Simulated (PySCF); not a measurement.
Screening by computed properties: pick the candidate that meets the target.

Species are written as SMILES; each is one conformer at its optimised geometry, gas phase, non-relativistic unless stated; the electronic structure was computed with PySCF and density fitting.

The conformers computed, where there is a choice (atom-mapped SMILES and torsion angles):
- `[NH2:1][SiH2:2][c:3]1[cH:4][cH:5][c:6]([SiH3:7])[cH:8][cH:9]1`: N1–Si2–C3–C4 -153°, H–N1–Si2–C3 -156°, H–N1–Si2–C3 62°
- `[CH:1]#[C:2][CH2:3][C:4]#[C:5][Si@H:6]([SiH3:7])[NH:8][CH3:9]`: C5–Si6–N8–C9 68°
- `[CH3:1][CH:2]([CH3:3])[Si@@H:4]([C:5]#[N:6])[C:7]#[C:8][SiH3:9]`: C1–C2–Si4–C5 -57°
- `[GeH3:1][O:2][B:3]1[CH:4]=[CH:5][CH:6]=[CH:7][CH:8]=[CH:9]1`: Ge1–O2–B3–C4 -2°

**Question.** Wanted: vertical ionisation energy above 8.4 eV (ΔSCF B3LYP/def2-SVPD) and lowest triplet excitation (Tamm–Dancoff) below 4.2 eV (TDA B3LYP/def2-SVPD), at PBE0-D3(BJ)/def2-SVP geometries. Which candidate meets both?
A. `CC(C)[Si@@H](C#N)C#C[SiH3]`
B. `N[SiH2]C1=CC=C([SiH3])C=C1`
C. `[Si@H]([SiH3])(C#CCC#C)NC`
D. `[GeH3][O]B1C=CC=CC=C1`

**Answer.** B. Computed values:
```csv
species,vertical ionisation energy,lowest triplet excitation (Tamm–Dancoff)
[GeH3][O]B1C=CC=CC=C1,8.33 eV,2.57 eV
[Si@H]([SiH3])(C#CCC#C)NC,8.53 eV,4.72 eV
N[SiH2]C1=CC=C([SiH3])C=C1,8.78 eV,3.92 eV
CC(C)[Si@@H](C#N)C#C[SiH3],9.88 eV,4.51 eV
```

**Question.** Wanted: electronic spatial extent ⟨r²⟩ about the centre of nuclear charge above 2500 bohr² (B3LYP/def2-SVPD) and HOMO–LUMO gap above 5 eV (B3LYP/def2-SVPD), at PBE0-D3(BJ)/def2-SVP geometries. Which candidate meets both?
A. `[GeH3][O]B1C=CC=CC=C1`
B. `N[SiH2]C1=CC=C([SiH3])C=C1`
C. `CC(C)[Si@@H](C#N)C#C[SiH3]`
D. `[Si@H]([SiH3])(C#CCC#C)NC`

**Answer.** D. Computed values:
```
                   species  electronic spatial extent ⟨r²⟩ about the centre of nuclear charge  HOMO–LUMO gap
     [GeH3][O]B1C=CC=CC=C1                                                         2293 bohr²        4.44 eV
N[SiH2]C1=CC=C([SiH3])C=C1                                                         2421 bohr²        5.89 eV
CC(C)[Si@@H](C#N)C#C[SiH3]                                                         2444 bohr²        6.73 eV
 [Si@H]([SiH3])(C#CCC#C)NC                                                         2594 bohr²        6.10 eV
```

**Question.** Wanted: dipole moment below 1.4 D (B3LYP/def2-SVPD) and static isotropic polarisability below 137 au (B3LYP/def2-SVPD), at PBE0-D3(BJ)/def2-SVP geometries. Which candidate meets both?
A. `N[SiH2]C1=CC=C([SiH3])C=C1`
B. `[Si@H]([SiH3])(C#CCC#C)NC`
C. `[GeH3][O]B1C=CC=CC=C1`
D. `CC(C)[Si@@H](C#N)C#C[SiH3]`

**Answer.** C. Computed values:
```csv
species,dipole moment,static isotropic polarisability
[GeH3][O]B1C=CC=CC=C1,1.23 D,124.1 au
N[SiH2]C1=CC=C([SiH3])C=C1,1.48 D,136.4 au
[Si@H]([SiH3])(C#CCC#C)NC,1.66 D,138.0 au
CC(C)[Si@@H](C#N)C#C[SiH3],4.11 D,131.0 au
```

Timing: 4 timed runs behind this (TDDFT B3LYP/def2-SVPD; inputs of 18 to 20 atoms) needed 3.6 to 17 min of wall time each, on one thread of various AMD EPYC and Arm Neoverse processors. The hosts were shared, so the times are rough.
